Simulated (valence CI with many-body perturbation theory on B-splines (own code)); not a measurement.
**Energy levels of Lr LXXII**

Level of theory: relativistic CI+MBPT: four valence electrons over a frozen Dirac-Fock core [Ar] 3d10, a basis of 11 s, 11 p, 10 d, 8 f, 5 g, 2 h functions for each j, with the one-electron correlation potential Σ1, the two-electron term Σ2, the three-electron term Σ3, Breit, model QED; selected CI, second order for the rest, scaled by the run's own slope (own B-spline code, finite nucleus).

No measured spectrum was set against this ion. As an estimate, large intervals hold to a few tenths of a per cent, small ones and those within an open d or f shell to about a per cent. Among the levels kept, up to 620 cm⁻¹ of a level comes from second order outside the variational space, and about a tenth of that is noise between levels of different J, which matters for small intervals.

Levels 46 to 90 of 172, with energies above the lowest level, (4s^2 4p1/2^2) J=0. "Leading %" is the weight of the configuration and term that name the level; weights of strongly mixed levels are sums over their largest components and can fall short. In the jj column 3d3/2^4 stands for four electrons in 3d with j = 3/2. Lifetimes count E1, E2, E3, M1 and M2 decay at the calculated energies, and are blank where another channel may lead or the interval is too uncertain; long ones can be off by a factor of two.

| No. | Configuration | Term | J | E (eV) | Leading % | g | Second component | Lifetime | Leading jj |
| --- | --- | --- | --- | --- | --- | --- | --- | --- | --- |
| 46 | 4s 4p2 4d | 3D | 3 | 1620.3 | 25 | 1.128 | 21 % 4s 4p2 4d 1F | 66.5 fs | 4s 4p1/2 4p3/2 4d3/2 (98 %) |
| 47 | 4s 4p2 4d | 3D | 1 | 1621.6 | 21 | 1.232 | 16 % 4s 4p2 4d 3P | 64.5 fs | 4s 4p1/2 4p3/2 4d3/2 (99 %) |
| 48 | 4s 4p2 4d | 3D | 2 | 1623.8 | 30 | 1.346 | 18 % 4s 4p2 4d 5P | 51.4 fs | 4s 4p1/2 4p3/2 4d3/2 (95 %) |
| 49 | 4s 4p2 4d | 3D | 1 | 1625.1 | 38 | 1.207 | 21 % 4s 4p2 4d 5P | 65.7 fs | 4s 4p1/2 4p3/2 4d3/2 (99 %) |
| 50 | 4s 4p2 4d | 3G | 3 | 1625.4 | 29 | 1.069 | 18 % 4s 4p2 4d 3F | 66.8 fs | 4s 4p1/2 4p3/2 4d3/2 (98 %) |
| 51 | 4s 4p2 4d | 3D | 1 | 1646.1 | 38 | 0.997 | 25 % 4s 4p2 4d 1P | 33.5 fs | 4s 4p1/2 4p3/2 4d3/2 (98 %) |
| 52 | 4s 4p2 4d | 3F | 2 | 1648.6 | 31 | 0.995 | 18 % 4s 4p2 4d 1D | 34.0 fs | 4s 4p1/2 4p3/2 4d3/2 (90 %) |
| 53 | 4s 4p2 4d | 3P | 0 | 1650.4 | 69 |  | 15 % 4s 4p2 4d 1S | 37.7 fs | 4s 4p1/2 4p3/2 4d3/2 (84 %) |
| 54 | 4s 4p2 4d | 5D | 4 | 1694.7 | 46 | 1.380 | 34 % 4s 4p2 4d 5F | 14.3 ps | 4s 4p1/2 4p3/2 4d5/2 (100 %) |
| 55 | 4s 4p2 4d | 3G | 5 | 1711.4 | 63 | 1.260 | 36 % 4s 4p2 4d 5F | 23.7 ps | 4s 4p1/2 4p3/2 4d5/2 (99 %) |
| 56 | 4s 4p2 4d | 3P | 2 | 1712.2 | 35 | 1.362 | 17 % 4s 4p2 4d 5P | 352 fs | 4s 4p1/2 4p3/2 4d5/2 (98 %) |
| 57 | 4s2 4d2 | 3F | 2 | 1716.4 | 61 | 0.808 | 24 % 4s2 4d2 1D | 28.7 fs | 4s^2 4d3/2^2 (88 %) |
| 58 | 4s 4p2 4d | 3F | 3 | 1720.9 | 40 | 1.285 | 26 % 4s 4p2 4d 5P | 473 fs | 4s 4p1/2 4p3/2 4d5/2 (98 %) |
| 59 | 4s 4p2 4d | 3D | 3 | 1727.7 | 62 | 1.295 | 9 % 4s 4p2 4d 5D | 302 fs | 4s 4p1/2 4p3/2 4d5/2 (98 %) |
| 60 | 4s 4p2 4d | 3P | 1 | 1729.4 | 34 | 1.158 | 28 % 4s 4p2 4d 3D | 538 fs | 4s 4p1/2 4p3/2 4d5/2 (97 %) |
| 61 | 4s2 4d2 | 3P | 0 | 1731.5 | 58 |  | 32 % 4s2 4d2 1S | 27.6 fs | 4s^2 4d3/2^2 (90 %) |
| 62 | 4s 4p2 4d | 3F | 4 | 1731.7 | 39 | 1.157 | 38 % 4s 4p2 4d 1G | 414 fs | 4s 4p1/2 4p3/2 4d5/2 (96 %) |
| 63 | 4s 4p2 4d | 1D | 2 | 1733.6 | 34 | 1.089 | 16 % 4s 4p2 4d 3F | 217 fs | 4s 4p1/2 4p3/2 4d5/2 (94 %) |
| 64 | 4s 4p2 4d | 3D | 3 | 1738.6 | 42 | 1.235 | 26 % 4s 4p2 4d 3F | 83.3 fs | 4s 4p1/2 4p3/2 4d5/2 (98 %) |
| 65 | 4s 4p2 4d | 3F | 4 | 1741.6 | 57 | 1.173 | 25 % 4s 4p2 4d 3G | 130 fs | 4s 4p1/2 4p3/2 4d5/2 (94 %) |
| 66 | 4s 4p2 4d | 3D | 1 | 1743.4 | 38 | 0.933 | 24 % 4s 4p2 4d 1P | 178 fs | 4s 4p1/2 4p3/2 4d5/2 (96 %) |
| 67 | 4s 4p2 4d | 3S | 1 | 1753.0 | 29 | 1.322 | 16 % 4s 4p2 4d 3D | 175 fs | 4s 4p1/2 4p3/2 4d5/2 (97 %) |
| 68 | 4s 4p2 4d | 3P | 0 | 1753.6 | 51 |  | 42 % 4s 4p2 4d 1S | 282 fs | 4s 4p1/2 4p3/2 4d5/2 (94 %) |
| 69 | 4s 4p2 4d | 3D | 2 | 1755.1 | 39 | 1.161 | 26 % 4s 4p2 4d 1D | 102 fs | 4s 4p1/2 4p3/2 4d5/2 (95 %) |
| 70 | 4s 4p2 4d | 1F | 3 | 1756.9 | 45 | 1.063 | 26 % 4s 4p2 4d 3F | 97.2 fs | 4s 4p1/2 4p3/2 4d5/2 (95 %) |
| 71 | 4s 4p2 4d | 3P | 2 | 1759.7 | 43 | 1.180 | 17 % 4s 4p2 4d 3F | 78.4 fs | 4s 4p1/2 4p3/2 4d5/2 (96 %) |
| 72 | 4p3 4d | 3D° | 2 | 1799.8 | 29 | 1.027 | 18 % 4p3 4d 3F° | 224 fs | 4p1/2^2 4p3/2 4d3/2 (92 %) |
| 73 | 4p3 4d | 3P° | 0 | 1805.5 | 61 |  | 22 % 4p3 4d 5D° | 184 fs | 4p1/2^2 4p3/2 4d3/2 (93 %) |
| 74 | 4p3 4d | 3D° | 1 | 1809.8 | 34 | 1.077 | 27 % 4p3 4d 3P° | 150 fs | 4p1/2^2 4p3/2 4d3/2 (96 %) |
| 75 | 4p3 4d | 3F° | 3 | 1811.2 | 27 | 1.068 | 21 % 4p3 4d 3G° | 116 fs | 4p1/2^2 4p3/2 4d3/2 (96 %) |
| 76 | 4s2 4d2 | 3F | 3 | 1817.6 | 57 | 1.040 | 18 % 4s2 4p 4f 3F | 85.3 fs | 4s^2 4d3/2 4d5/2 (57 %) |
| 77 | 4s2 4d2 | 1G | 4 | 1819.6 | 43 | 1.036 | 23 % 4s2 4p 4f 3G | 87.0 fs | 4s^2 4d3/2 4d5/2 (53 %) |
| 78 | 4s2 4d2 | 3P | 2 | 1826.3 | 29 | 1.056 | 18 % 4s2 4d2 1D | 71.5 fs | 4s^2 4d3/2 4d5/2 (62 %) |
| 79 | 4s2 4d2 | 3P | 1 | 1832.9 | 92 | 1.467 |  | 51.5 fs | 4s^2 4d3/2 4d5/2 (92 %) |
| 80 | 4s2 4d2 | 3F | 3 | 1834.4 | 36 | 1.011 | 27 % 4s2 4p 4f 3F | 107 fs | 4s^2 4p3/2 4f5/2 (60 %) |
| 81 | 4s2 4p 4f | 3D | 2 | 1837.7 | 32 | 1.001 | 31 % 4s2 4p 4f 3F | 139 fs | 4s^2 4p3/2 4f5/2 (66 %) |
| 82 | 4s2 4p 4f | 3D | 1 | 1838.4 | 97 | 0.511 |  | 687 fs | 4s^2 4p3/2 4f5/2 (97 %) |
| 83 | 4s2 4p 4f | 3G | 4 | 1848.6 | 34 | 1.084 | 26 % 4s2 4d2 1G | 127 fs | 4s^2 4p3/2 4f5/2 (49 %) |
| 84 | 4s 4p 4d2 | 5G° | 2 | 1851.3 | 53 | 0.535 | 34 % 4s 4p 4d2 3F° | 177 fs | 4s 4p1/2 4d3/2^2 (96 %) |
| 85 | 4s 4p 4d2 | 3G° | 3 | 1866.5 | 24 | 0.980 | 23 % 4s 4p 4d2 5G° | 173 fs | 4s 4p1/2 4d3/2^2 (97 %) |
| 86 | 4s2 4p 4f | 3G | 5 | 1867.0 | 98 | 1.191 |  | 1.36 ps | 4s^2 4p3/2 4f7/2 (98 %) |
| 87 | 4s2 4p 4f | 3D | 3 | 1867.4 | 42 | 1.146 | 37 % 4s2 4p 4f 1F | 1.43 ps | 4s^2 4p3/2 4f7/2 (97 %) |
| 88 | 4s2 4p 4f | 3F | 4 | 1869.2 | 47 | 1.138 | 39 % 4s2 4p 4f 1G | 684 fs | 4s^2 4p3/2 4f7/2 (78 %) |
| 89 | 4s2 4p 4f | 1D | 2 | 1880.0 | 56 | 1.051 | 34 % 4s2 4p 4f 3D | 1.14 ps | 4s^2 4p3/2 4f7/2 (95 %) |
| 90 | 4s 4p 4d2 | 3P° | 0 | 1882.0 | 49 |  | 42 % 4s 4p 4d2 5D° | 58.3 fs | 4s 4p1/2 4d3/2^2 (93 %) |

Timing: a run of the calculation behind this needed 2.3 min (wall time) on one thread of Arm Neoverse V2. The host was shared with other jobs, which can slow a run.
